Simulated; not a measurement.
All-electron atom: No78+ in [Ar] 3d6. Method: Dirac Kohn-Sham, BLYP, spin-unpolarised, spherical densities, finite nucleus; open shells fill j = l - 1/2 first; Fermi nuclear charge, rms radius 5.9 fm (estimated from 0.836 A^(1/3) + 0.57 fm); computed with a radial shooting solver on a logarithmic mesh with Libxc functionals.

Radial electron density D(r) = 4 pi r^2 rho(r):

```
   r/bohr * D(r) (the largest magnitude, 191, reaches the edge; | marks zero)
0.0008839 |         *
0.0009887 |           *
 0.001115 |            *
 0.001247 |              *
 0.001406 |                *
 0.001572 |                  *
 0.001773 |                     *
 0.001983 |                       *
 0.002236 |                          *
 0.002501 |                             *
  0.00282 |                                *
 0.003154 |                                  *
 0.003556 |                                     *
 0.003977 |                                        *
 0.004485 |                                          *
 0.005016 |                                            *
 0.005656 |                                              *
 0.006377 |                                               *
 0.007132 |                                               *
 0.008042 |                                               *
 0.008995 |                                              *
  0.01014 |                                             *
  0.01134 |                                           *
  0.01279 |                                         *
  0.01431 |                                        *
  0.01613 |                                        *
  0.01804 |                                         *
  0.02034 |                                          *
  0.02275 |                                             *
  0.02565 |                                                *
  0.02869 |                                                   *
  0.03235 |                                                      *
  0.03618 |                                                      *
   0.0408 |                                                    *
  0.04563 |                                                 *
  0.05145 |                                            *
  0.05755 |                                       *
  0.06489 |                                   *
  0.07316 |                                  *
  0.08183 |                                   *
  0.09226 |                                     *
   0.1032 |                                      *
   0.1164 |                                     *
   0.1301 |                                 *
   0.1467 |                         *
   0.1641 |                  *
   0.1851 |          *
    0.207 |     *
   0.2334 |  *
    0.261 |*
   0.2943 *
   0.3292 *
   0.3712 *
   0.4151 *
   0.4681 *
```

D(r) has 3 maxima, at r = 0.00713, 0.0350, 0.104 bohr, and minima at 0.0159, 0.0732 bohr, inside which lie 2.16, 11.19 electrons.

The run behind this took 0.07 s of wall time on one thread (processor not recorded).
